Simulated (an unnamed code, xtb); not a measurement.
A geometry optimisation of C2HBF− with r2SCAN-D4/def2-SVPD

The starting geometry of this gas-phase singlet has its atoms placed at random.

```json
{"atom": "C", "x (Å)": "1.5887", "y (Å)": "-1.0876", "z (Å)": "-0.5214"}
{"atom": "C", "x (Å)": "0.5149", "y (Å)": "-1.2174", "z (Å)": "0.9436"}
{"atom": "B", "x (Å)": "-1.0050", "y (Å)": "0.3346", "z (Å)": "0.2452"}
{"atom": "F", "x (Å)": "0.3747", "y (Å)": "0.6895", "z (Å)": "1.2554"}
{"atom": "H", "x (Å)": "-0.4237", "y (Å)": "0.7228", "z (Å)": "-0.8240"}
```

Question: One run relaxed it with r2SCAN-D4/def2-SVPD. What is a likely outcome?

Answer: It ends as `[C-]#CBF`. Contacts that close: C1–C2 (1.82 → 1.26 Å), C2–B3 (2.28 → 1.48 Å), B3–F4 (1.75 → 1.38 Å).

The energy falls by 11.52 eV over 14 steps:

| step | E − E(last) (eV) |
| --- | --- |
| 1 | 11.522 |
| 2 | 8.365 |
| 4 | 2.906 |
| 5 | 1.310 |
| 7 | 0.371 |
| 8 | 0.225 |
| 10 | 0.017 |
| 11 | 0.000 |
| 13 | 0.000 |
| 14 | 0.000 |

Final geometry (Å):

```yaml
atoms:
  - { symbol: C, position_ang: [1.4457, -1.8896, -0.1085] }
  - { symbol: C, position_ang: [0.7417, -0.8606, 0.1022] }
  - { symbol: B, position_ang: [-0.1173, 0.3304, 0.2644] }
  - { symbol: F, position_ang: [-0.1137, 1.1045, 1.4070] }
  - { symbol: H, position_ang: [-0.9068, 0.7573, -0.5662] }
```

From the same start GFN2-xTB reaches the same bonding as this run.

From so rough a start the end depends on the optimiser's path, so another program may land elsewhere. The end wasn't checked by frequencies. Run with the unnamed code, 34 s on 1 thread of Arm Neoverse V1, with other jobs on the host.
